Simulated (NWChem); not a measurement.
```csv
,SMILES,formula,geometry optimised at
A,[NH2][Hf](=[S])[NH2],HfN2H4S,PBE0/def2-SVP
B,[NH2][Ti]([NH2])=[S],TiN2H4S,PBE0/def2-SVP
C,[F][Sb]([Cl])[Cl],SbCl2F,PBE0/def2-SVP
D,NC(N)=S,CH4N2S,PBE0/def2-SVP
```

Q: Rank by static isotropic polarisability, lowest first, as NWChem gives it at PBE0/def2-SVPD; def2 core potentials past Kr. Flexible species stand in one conformer each, which need not be the lowest.

A: D (56.0 bohr³), C (68.5 bohr³), B (79.0 bohr³), A (86.3 bohr³)
